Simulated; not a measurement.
Results of a calculation; reference values are marked as such.
Neutral darmstadtium, 110 electrons, occupied as [Rn] 5f14 6d8.5 7s1 7p0.5 (fractional occupations, a model configuration). Level of theory: scalar-relativistic Kohn-Sham, PBEsol, spin-polarised, spherical densities, finite nucleus; open shells are filled with parallel spins first (spin-orbit coupling, left out, can overturn this in heavy ions); Fermi nuclear charge, rms radius 6.05 fm (estimated from 0.836 A^(1/3) + 0.57 fm) (a radial shooting solver on a logarithmic mesh with Libxc functionals).

Local quantities along the radius. ELF = 1/(1 + alpha^2) is the electron localisation function; alpha = (tau - tau_W)/tau_unif compares the Pauli kinetic energy density with that of the uniform gas (summed over spins). tau is taken from the large components.

r (bohr)    ELF    alpha
0.001462  0.999  0.02569
0.002029  0.999  0.03714
0.002839  0.997  0.05918
0.003941  0.989   0.1042
0.005471  0.958   0.2090
0.007656  0.812   0.4817
0.01063   0.478    1.045
0.01475   0.337    1.404
0.02065   0.546   0.9113
0.02866   0.748   0.5811
0.03979   0.643   0.7444
0.05568   0.351    1.359
0.07729   0.566   0.8761
0.1082    0.662   0.7140
0.1501    0.338    1.399
0.2084    0.631   0.7640
0.2916    0.588   0.8376
0.4049    0.322    1.450
0.562     0.650   0.7334
0.7865    0.477    1.047
1.092     0.493    1.014
1.516     0.521   0.9587
2.121     0.417    1.183
2.944     0.309    1.494
4.12      0.131    2.580
5.719     0.049    4.416
7.939     0.030    5.688
11.11     0.005    13.84
15.42     0.000    79.53

On this mesh the ELF has minima near r = 0.015, 0.056, 0.15, 0.40, 0.92 bohr, which separate the shells, and maxima near 0.029 (0.75), 0.091 (0.69), 0.25 (0.70), 0.56 (0.65), 1.3 (0.54).

The calculation behind this took 0.38 s (wall time) on one thread (processor not recorded).
